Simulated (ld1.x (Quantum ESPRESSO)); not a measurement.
Scattering properties, RRKJ potential for phosphorus (P)

* Element: P
* Generator: ld1.x (Quantum ESPRESSO) 7.5
* Type: norm-conserving RRKJ (Kleinman–Bylander form)
* Functional: BLYP
* Relativity: scalar-relativistic
* Frozen core: [He]
* Valence charge: 13
* Reference configuration: 2s2 2p6 3s2 3p3
* Partial waves: 2s (bound): rc 0.80 bohr; 2p (bound): rc 0.40 bohr
* Local potential: all-electron potential smoothed inside 0.70 bohr (lloc = -2)
* Core correction: a·sin(br)/r model core inside 0.35 bohr

Occupied shells without a wave of their own: 3p, 3s. They enter only through the test configuration that unscreens the potential, and ld1.x also counts them in the model core charge.

The phase is arctan(r·u′/u) with u = r·R(r), unwrapped; energies in Ry, scanned from -15 to 5 Ry. A pole is an energy at which the radial function vanishes at the test radius. The pseudo phase is shifted by a multiple of π to meet the all-electron one at the reference energy, and phase errors are pseudo minus all-electron; the curves can meet again beyond the range given. Levels narrower than the energy grid can be missing from the lists of poles.

Problem. For each channel, where are the poles, and over which energies does the pseudopotential scatter like the atom?

Solution.

```json
{"channel": "s", "radius (bohr)": "0.90", "reference energy (Ry)": "-12.78", "poles, all-electron": "-10.25", "poles, pseudo": "-10.27", "unbroken range about the reference energy with phases within 0.05 rad": "below 3.4", "phase error 1 Ry above the reference energy (rad)": "-0.000"}
{"channel": "p", "radius (bohr)": "0.90", "reference energy (Ry)": "-9.15", "poles, all-electron": "-7.12", "poles, pseudo": "-7.11", "unbroken range about the reference energy with phases within 0.05 rad": "the whole range", "phase error 1 Ry above the reference energy (rad)": "+0.001"}
```

A Bessel basis up to 400 Ry misses an occupied level by 0.13 Ry, so cutoffs and ghosts were not judged. The potential misses its own reference levels by up to 0.4 eV. ld1.x takes every shell without a wave as core, so the model core holds the 3p, 3s electrons as well and exchange and correlation see them twice. This cancels in the reference configuration, but the file is broken for other ones, and its errors say nothing about a proper core correction.

Phases in the p channel:

| E (Ry) | all-electron | pseudo |
| --- | --- | --- |
| -15.00 | 1.140 | 1.142 |
| -14.52 | 1.116 | 1.117 |
| -14.04 | 1.086 | 1.088 |
| -13.56 | 1.049 | 1.051 |
| -13.08 | 1.002 | 1.004 |
| -12.60 | 0.938 | 0.941 |
| -12.12 | 0.849 | 0.852 |
| -11.64 | 0.716 | 0.719 |
| -11.16 | 0.504 | 0.508 |
| -10.68 | 0.161 | 0.165 |
| -10.20 | -0.320 | -0.318 |
| -9.72 | -0.780 | -0.779 |
| -9.24 | -1.090 | -1.090 |
| -8.76 | -1.282 | -1.282 |
| -8.28 | -1.405 | -1.404 |
| -7.80 | -1.489 | -1.488 |
| -7.32 | -1.550 | -1.549 |
| -6.84 | -1.597 | -1.596 |
| -6.36 | -1.635 | -1.633 |
| -5.88 | -1.666 | -1.664 |
| -5.40 | -1.693 | -1.691 |
| -4.92 | -1.717 | -1.714 |
| -4.44 | -1.738 | -1.735 |
| -3.96 | -1.758 | -1.754 |
| -3.48 | -1.776 | -1.772 |
| -3.00 | -1.794 | -1.788 |
| -2.52 | -1.810 | -1.805 |
| -2.04 | -1.827 | -1.821 |
| -1.56 | -1.843 | -1.836 |
| -1.08 | -1.860 | -1.852 |
| -0.60 | -1.877 | -1.868 |
| -0.12 | -1.894 | -1.884 |
| 0.36 | -1.912 | -1.901 |
| 0.84 | -1.931 | -1.918 |
| 1.32 | -1.951 | -1.936 |
| 1.80 | -1.972 | -1.955 |
| 2.28 | -1.994 | -1.976 |
| 2.76 | -2.019 | -1.997 |
| 3.24 | -2.045 | -2.021 |
| 3.72 | -2.074 | -2.046 |
| 4.20 | -2.106 | -2.073 |
| 4.68 | -2.142 | -2.104 |

The run behind this took 2.8 s of wall time on one thread (processor not recorded).
